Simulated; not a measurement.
PBE against PBE0 for [AlI2]+. Each level is taken at its own relaxed geometries (where no basis is named, def2-TZVP with def2 ECPs; DFT functionals carry a dispersion term only where D3 is named).

The structure compared is the lowest at PBE0 among those that both levels reach and that pass the checks made (modes over 15 cm⁻¹, clear bonding, no singlet with degenerate open orbitals and, where defined, T1 under 0.022 for singlets or 0.03 for open shells and <S²> within 0.1 of the pure value). Its geometry at PBE0:

```xyz
3

Al     0.0000    -0.0001     0.0000
I     -0.1496     1.8584    -1.4458
I      0.1496    -1.8584     1.4458
```
Charge +1, spin multiplicity 1.

```csv
quantity,PBE,r2SCAN,B3LYP (VWN5),PBE0,PBE − PBE0
mean I–Al bond of the singlet (Å),2.378,2.360,2.373,2.359,+0.019
highest mode of the singlet (cm⁻¹),557,578,561,578,-21
harmonic zero-point energy of the singlet (kcal/mol),1.31,1.36,1.32,1.36,-0.05
```

Singlets are unrestricted at PBE, r2SCAN, B3LYP (VWN5), PBE0. Only some starts were tried; other isomers or loose complexes may lie lower. Multiplicity 3 is left out (borderline bonding at PBE0). Modes are matched by rank, not by symmetry. 

PBE0 is itself an approximate functional, so these are differences between two approximations. Differences are taken before rounding.
Spin–orbit coupling is left out, which matters for heavy atoms.
Bonds are judged by distance (1.2 times the sum of covalent radii, 1.32 for bridging hydrogen, 1.5 where pieces are held stiffly; atoms across a flat four-ring of two O, N, S or halogen bridges, and doubly bridged s-block atoms, are not joined).
